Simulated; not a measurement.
Results of a calculation; reference values are marked as such.
Task: Successive ionisation energies (eV) of one element, from differences of total energies of ions in their ground configurations, starting at charge 0: 8.416, 15.996, 27.926, 37.708, 60.015, 71.901, 109.10, 127.93, 147.42, 167.50, 188.15, 209.34, 236.07, 258.67, 281.73, 305.24, 404.43, 430.78, 457.43, 484.36, 549.07, 578.42. Level of theory: Dirac Kohn-Sham, relativistic LDA (MacDonald-Vosko exchange, VWN5 correlation), spin-unpolarised, spherical densities, finite nucleus; open shells fill j = l - 1/2 first; Fermi nuclear charge, rms radius 5.5628 fm (a radial shooting solver on a logarithmic mesh with Libxc functionals). Which element is it?

Result: Polonium (Z = 84). The first species listed is Po in [Hg] 6p4, the last Po21+ in [Kr] 4d10 4f14 5s2 5p1.

Run times: 23 timed runs behind this took 0.13 to 0.2 s of wall time each (median 0.16 s), on one thread (processor not recorded).
